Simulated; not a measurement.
Reactions of CH$_{7}$AlBN (`CB[NH][AlH2]`).

Calculated with an electronic-structure code (gas phase, PBE0-D4/def2-TZVP geometries, no zero-point term in ΔE). CCSD(T)/CBS is the MP2 limit (def2-TZVPP, def2-QZVPP) plus CCSD(T) − MP2 in def2-TZVPP, frozen cores. This one scheme is used for every species. Functionals use def2-TZVPP. B3LYP here is the variant with VWN-RPA as its local correlation; programs differ in this. Each species was taken in one conformer, which may not be the lowest. Close contacts that the SMILES don't draw, and that count in the energies: H···Al 1.95 Å in `CB[NH][AlH2]`.

```csv
reaction,B3LYP-D4 (eV)
`CB[NH][AlH2]` + `C=CCO` → `C=CC[O][AlH2]` + `CBN`,-0.72
`CB[NH][AlH2]` + `OCOC[SiH3]` → `[AlH2][O]C[SiH3]` + `CBNCO`,-0.69
`CB[NH][AlH2]` + `NBN` → `CBNBN` + `[NH2][AlH2]`,-0.13
`CB[NH][AlH2]` + `C=N[SiH2]Cl` → `C=N[SiH](C)Cl` + `B[NH][AlH2]`,-0.18
```

Task: Give the CCSD(T)/CBS values in the same order. (Estimate.)

Result: the program gave: -0.61, -0.61, -0.09, -0.14 eV.

Largest T1 diagnostic: 0.013, for `[AlH2][O]C[SiH3]`.

Wall times of runs on species here (6 to 13 atoms): PBE0-D4/def2-TZVPP single point (13 runs), 1.4 to 4.9 s each; CCSD(T)/def2-TZVPP single point (13 runs), 8 s to 9.1 min each. They ran on 2 to 4 threads of Arm Neoverse V1 or Arm Neoverse V2 (where recorded). Some hosts were shared, and the program was a development build.
